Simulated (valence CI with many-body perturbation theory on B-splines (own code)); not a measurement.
## Mt76+: electric-dipole lines

Method: relativistic CI+MBPT: five valence electrons over a frozen Dirac-Fock core [Ar] 3d10, radial functions for each j: 9 s, 9 p, 8 d, 6 f, 3 g, 1 h, with the one-electron correlation potential Σ1 (screened to all orders), the two-electron term Σ2, the three-electron term Σ3, Breit, model QED; selected single and double excitations, second order for the rest (own B-spline code, finite nucleus).

The last digits are not significant, and no measured levels were compared; by estimate large intervals hold to a few tenths of a per cent, small ones and those within an open d or f shell to about a per cent. Among the levels kept, up to 600 cm⁻¹ of a level comes from second order outside the variational space, and about a tenth of that is noise between levels of different J, which matters for small intervals.

Lines 51 to 100 of 239 in falling wavelength, among levels below 1589.6 eV, chosen from the strongest by gf and those to the six lowest levels. Wavelengths and rates use the calculated energies. Electric multipoles are in the length gauge, E1 and E2 with the static RPA response of the core. Weak lines are less certain than strong ones. Lines between different terms over intervals too small for the method are left out, as are lines whose strength nearly cancels. Where a level lies close to another of its J and parity, the split of strength between their lines is uncertain. The highest levels of a list are the least certain.

Levels are named by their leading jj configuration (3d3/2^4 stands for four electrons in 3d with j = 3/2), which in mixed levels can hold well under half, so a name can repeat and another be missing. Letters in brackets count levels of one name in rising energy.

```csv
λ vac (Å),Upper,Lower,A (s⁻¹),S (a.u.)
48.55,(4s 4p1/2^2 4p3/2 4d3/2) J=5/2 [a],(4s 4p1/2^2 4p3/2^2) J=3/2,2.11e+10,7.17e-03
48.32,(4s 4p1/2^2 4d3/2^2) J=3/2,(4s 4p1/2^2 4p3/2 4d3/2) J=5/2 [b],6.74e+10,1.50e-02
48.04,(4s^2 4p1/2 4d3/2^2) J=5/2,(4s^2 4p1/2 4p3/2 4d3/2) J=5/2 [b],2.20e+10,7.24e-03
45.31,(4s 4p1/2^2 4d3/2^2) J=5/2,(4s 4p1/2^2 4p3/2 4d3/2) J=3/2 [b],5.42e+10,1.49e-02
45.26,(4s^2 4p1/2 4d3/2 4d5/2) J=3/2 [a],(4s^2 4p1/2 4p3/2 4d5/2) J=5/2 [b],2.29e+10,4.20e-03
45.18,(4s 4p1/2^2 4p3/2^2) J=3/2,(4s^2 4p1/2^2 4f5/2) J=5/2,1.56e+09,2.84e-04
45.07,(4s^2 4p1/2 4p3/2 4d3/2) J=5/2 [a],(4s^2 4p1/2 4p3/2^2) J=5/2,4.36e+10,1.18e-02
44.76,(4s^2 4p1/2 4p3/2 4d3/2) J=3/2 [a],(4s^2 4p1/2 4p3/2^2) J=5/2,4.42e+10,7.83e-03
44.23,(4s^2 4p1/2 4d3/2 4d5/2) J=7/2 [a],(4s^2 4p1/2 4p3/2 4d5/2) J=5/2 [a],2.06e+10,7.03e-03
44.16,(4s 4p1/2^2 4p3/2 4d3/2) J=3/2 [b],(4s 4p1/2^2 4p3/2^2) J=3/2,6.25e+10,1.06e-02
43.93,(4s 4p1/2^2 4p3/2 4d3/2) J=3/2 [b],(4s 4p1/2^2 4p3/2^2) J=1/2,2.43e+10,4.06e-03
43.76,(4s 4p1/2^2 4p3/2 4d3/2) J=5/2 [a],(4s 4p1/2^2 4p3/2^2) J=5/2,3.54e+10,8.78e-03
43.63,(4s^2 4p1/2 4p3/2 4d3/2) J=5/2 [a],(4s^2 4p1/2 4p3/2^2) J=3/2,1.27e+08,3.13e-05
43.63,(4s 4p1/2^2 4p3/2 4d3/2) J=3/2 [a],(4s 4p1/2^2 4p3/2^2) J=5/2,7.56e+10,1.24e-02
43.57,(4s^2 4p1/2 4p3/2 4d3/2) J=7/2,(4s^2 4p1/2 4p3/2^2) J=5/2,1.48e+10,4.84e-03
43.52,(4s^2 4p1/2 4d3/2^2) J=1/2,(4s^2 4p1/2 4p3/2 4d3/2) J=1/2 [b],5.13e+10,4.17e-03
43.34,(4s^2 4p1/2 4p3/2 4d3/2) J=3/2 [a],(4s^2 4p1/2 4p3/2^2) J=3/2,2.56e+10,4.11e-03
43.34,(4s^2 4p1/2 4p3/2 4d3/2) J=1/2 [a],(4s^2 4p1/2 4p3/2^2) J=3/2,3.05e+10,2.45e-03
43.30,(4s^2 4p1/2 4d3/2 4d5/2) J=7/2 [a],(4s^2 4p1/2 4p3/2 4d5/2) J=9/2,2.03e+10,6.51e-03
43.25,(4s^2 4p1/2^2 4d3/2) J=3/2,(4s^2 4p1/2^2 4p3/2) J=3/2,7.26e+10,1.16e-02
42.99,(4s^2 4p1/2 4p3/2 4f5/2) J=7/2 [a],(4s^2 4p1/2 4p3/2 4d5/2) J=7/2 [b],2.29e+10,7.18e-03
42.97,(4s 4p1/2^2 4d3/2^2) J=3/2,(4s 4p1/2^2 4p3/2 4d3/2) J=3/2 [a],6.10e+10,9.56e-03
42.85,(4s 4p1/2^2 4d3/2^2) J=5/2,(4s 4p1/2^2 4p3/2 4d3/2) J=7/2,4.75e+10,1.11e-02
42.81,(4s 4p1/2^2 4p3/2 4d3/2) J=1/2 [b],(4s 4p1/2^2 4p3/2^2) J=3/2,5.71e+10,4.42e-03
42.76,(4s^2 4p1/2 4d3/2 4d5/2) J=9/2,(4s^2 4p1/2 4p3/2 4d5/2) J=9/2,7.35e+10,2.83e-02
42.52,(4s^2 4p1/2 4d3/2^2) J=5/2,(4s^2 4p1/2 4p3/2 4d3/2) J=3/2 [a],3.07e+10,7.00e-03
42.31,(4s 4p1/2^2 4p3/2 4d3/2) J=7/2,(4s 4p1/2^2 4p3/2^2) J=5/2,2.13e+10,6.38e-03
42.25,(4s^2 4p1/2 4d3/2^2) J=5/2,(4s^2 4p1/2 4p3/2 4d3/2) J=5/2 [a],4.27e+10,9.53e-03
42.20,(4s^2 4p1/2 4d3/2^2) J=3/2,(4s^2 4p1/2 4p3/2 4d3/2) J=3/2 [b],2.65e+10,3.93e-03
41.84,(4s^2 4p1/2 4d3/2 4d5/2) J=7/2 [a],(4s^2 4p1/2 4p3/2 4d5/2) J=7/2 [a],1.42e+10,4.10e-03
41.57,(4s^2 4p1/2 4d3/2^2) J=3/2,(4s^2 4p1/2 4p3/2 4d3/2) J=5/2 [b],3.83e+10,5.44e-03
41.46,(4s 4p1/2^2 4d3/2^2) J=5/2,(4s 4p1/2^2 4p3/2 4d3/2) J=5/2 [a],5.49e+10,1.16e-02
40.54,(4s^2 4p1/2^2 4f5/2) J=5/2,(4s^2 4p1/2^2 4d5/2) J=5/2,2.63e+10,5.18e-03
39.93,(4s^2 4p1/2 4p3/2 4d3/2) J=5/2 [b],(4s^2 4p1/2 4p3/2^2) J=5/2,8.52e+09,1.61e-03
39.36,(4s^2 4p1/2 4p3/2 4d3/2) J=3/2 [b],(4s^2 4p1/2 4p3/2^2) J=5/2,8.11e+09,9.77e-04
38.80,(4s^2 4p1/2 4p3/2 4d3/2) J=5/2 [b],(4s^2 4p1/2 4p3/2^2) J=3/2,1.12e+10,1.94e-03
38.26,(4s^2 4p1/2 4p3/2 4d3/2) J=3/2 [b],(4s^2 4p1/2 4p3/2^2) J=3/2,3.53e+09,3.90e-04
38.19,(4s^2 4p1/2 4p3/2 4f5/2) J=7/2 [b],(4s^2 4p1/2 4p3/2 4d5/2) J=7/2 [a],3.61e+10,7.95e-03
38.13,(4s^2 4p1/2 4p3/2 4d3/2) J=1/2 [b],(4s^2 4p1/2 4p3/2^2) J=3/2,5.80e+10,3.17e-03
38.01,(4s^2 4p1/2 4p3/2 4d3/2) J=5/2 [a],(4s^2 4p1/2^2 4f5/2) J=5/2,4.22e+08,6.86e-05
37.79,(4s^2 4p1/2 4p3/2 4d3/2) J=3/2 [a],(4s^2 4p1/2^2 4f5/2) J=5/2,9.16e+08,9.76e-05
36.94,(4s^2 4p1/2 4p3/2 4d3/2) J=7/2,(4s^2 4p1/2^2 4f5/2) J=5/2,1.83e+08,3.64e-05
35.64,(4s^2 4p1/2 4p3/2^2) J=3/2,(4s^2 4p1/2^2 4d5/2) J=5/2,7.72e+06,6.90e-07
34.74,(4s^2 4p1/2 4p3/2^2) J=5/2,(4s^2 4p1/2^2 4d5/2) J=5/2,1.14e+09,1.42e-04
34.61,(4s^2 4p1/2^2 4f7/2) J=7/2,(4s^2 4p1/2^2 4d5/2) J=5/2,6.80e+11,1.11e-01
34.29,(4s^2 4p1/2 4p3/2 4d3/2) J=5/2 [b],(4s^2 4p1/2^2 4f5/2) J=5/2,2.40e+06,2.87e-07
33.87,(4s^2 4p1/2 4p3/2 4d3/2) J=3/2 [b],(4s^2 4p1/2^2 4f5/2) J=5/2,5.02e+08,3.85e-05
29.27,(4s^2 4p1/2 4p3/2 4d5/2) J=7/2 [a],(4s^2 4p1/2 4p3/2^2) J=5/2,3.89e+09,3.86e-04
28.91,(4s 4p1/2^2 4p3/2 4d5/2) J=3/2 [a],(4s 4p1/2^2 4p3/2^2) J=3/2,7.40e+11,3.53e-02
28.81,(4s 4p1/2^2 4p3/2 4d5/2) J=3/2 [a],(4s 4p1/2^2 4p3/2^2) J=1/2,1.80e+11,8.49e-03
```

Timing: the run behind this needed 6.3 min on one thread of Intel Xeon Platinum 8375C (Ice Lake). The host was shared with other jobs, which can slow a run.
